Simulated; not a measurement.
All-electron atom: No+ in [Rn] 5f14 7s0.75 6f0.25 (fractional occupations, a model configuration). All-electron calculation, scalar-relativistic Kohn-Sham, exchange-only r2SCAN, spin-polarised, spherical densities, finite nucleus; open shells are filled with parallel spins first (spin-orbit coupling, left out, can overturn this in heavy ions); meta-GGA in the generalised Kohn-Sham scheme; Fermi nuclear charge, rms radius 5.9 fm (estimated from 0.836 A^(1/3) + 0.57 fm). Program: a radial shooting solver on a logarithmic mesh with Libxc functionals.

Radial electron density D(r) = 4 pi r^2 rho(r):

```
   r/bohr * D(r) (the largest magnitude, 207, reaches the edge; | marks zero)
0.0007057 |      *
0.0008415 |       *
 0.001012 |         *
 0.001206 |            *
  0.00145 |              *
 0.001729 |                  *
 0.002078 |                     *
 0.002478 |                         *
 0.002979 |                             *
 0.003552 |                                *
 0.004269 |                                   *
 0.005091 |                                      *
 0.006071 |                                       *
 0.007297 |                                        *
 0.008701 |                                       *
  0.01046 |                                     *
  0.01247 |                                   *
  0.01499 |                                  *
  0.01788 |                                    *
  0.02149 |                                        *
  0.02562 |                                              *
   0.0308 |                                                    *
  0.03673 |                                                      *
  0.04415 |                                                   *
  0.05264 |                                              *
  0.06277 |                                           *
  0.07545 |                                             *
  0.08997 |                                                   *
   0.1081 |                                                     *
    0.129 |                                              *
    0.155 |                                     *
   0.1848 |                                  *
   0.2222 |                                      *
   0.2649 |                                       *
   0.3185 |                              *
   0.3797 |                    *
   0.4528 |              *
   0.5443 |              *
    0.649 |             *
   0.7801 |          *
   0.9303 |       *
    1.118 |     *
    1.333 |   *
    1.603 |  *
    1.911 |*
    2.297 |*
    2.739 *
    3.293 *
    3.926 *
    4.682 *
    5.628 *
    6.711 *
    8.067 *
    9.619 *
    11.56 *
    13.79 *
    16.57 *
    19.76 *
    23.75 *
    28.32 *
```

D(r) has 6 maxima, at r = 0.00684, 0.0361, 0.103, 0.249, 0.567, 11.5 bohr, and minima at 0.0145, 0.0643, 0.179, 0.498, 7.63 bohr, inside which lie 1.80, 10.72, 30.32, 63.27, 100.77 electrons.

Timing: the calculation behind this took 0.33 s of wall time on one thread (processor not recorded).
